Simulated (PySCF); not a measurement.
Constitutional and geometric isomers with formula CH4OSi2. Isolated molecules, 0 K electronic values unless said otherwise. One relaxed conformer stands for each flexible species; it need not be the lowest. Strings in code marks are SMILES. Quantity: electronic energy of isomers of CH4OSi2 relative to `O=[SiH]C=[SiH2]` (O–Si–C–Si torsion 0°). Level 1: PBE-D3(BJ)/def2-TZVP // B3LYP-D3(BJ)/def2-TZVP (PySCF). Level 2: TPSSh-D3(BJ)/def2-TZVP // B3LYP-D3(BJ)/def2-TZVP (PySCF).

```json
[
 {"case": "`O=[Si]1C[SiH2]1`", "level 1 (kcal/mol)": "-0.7", "level 2 (kcal/mol)": "2.5"},
 {"case": "`O=C=[SiH][SiH3]`", "level 1 (kcal/mol)": "4.6", "level 2 (kcal/mol)": "4.8"},
 {"case": "`C=[SiH][SiH]=O` (C–Si–Si–O torsion 180°)", "level 1 (kcal/mol)": "6.9", "level 2 (kcal/mol)": "withheld"},
 {"case": "`C1=[SiH][SiH2]O1`", "level 1 (kcal/mol)": "11.0", "level 2 (kcal/mol)": "11.5"},
 {"case": "`[SiH2]=[Si]1CO1`", "level 1 (kcal/mol)": "22.4", "level 2 (kcal/mol)": "26.8"},
 {"case": "`O=C[SiH]=[SiH2]` (O–C–Si–Si torsion 21°)", "level 1 (kcal/mol)": "28.6", "level 2 (kcal/mol)": "32.0"},
 {"case": "`[SiH3]C1=[SiH]O1`", "level 1 (kcal/mol)": "34.1", "level 2 (kcal/mol)": "33.4"}
]
```

Problem. Fit level 2 = a + b·x to the 6 complete rows by least squares, with x = level 1 in kcal/mol. Give a, b and the rms residual, and predict the withheld value.

Solution. Means of the 6 rows: x̄ = 16.667, ȳ = 18.5 kcal/mol. Σ(x − x̄)² = 958.51 and Σ(x − x̄)(y − ȳ) = 951.29, so b = 0.992 and a = ȳ − b·x̄ = 1.97 kcal/mol. The rms residual is 1.90 kcal/mol. At x = 6.9 the line gives 8.8 kcal/mol. The run for `C=[SiH][SiH]=O` (C–Si–Si–O torsion 180°) gave 9.9 kcal/mol, so the line is off by 1.1 kcal/mol, within twice the rms residual.

Codes: PySCF.
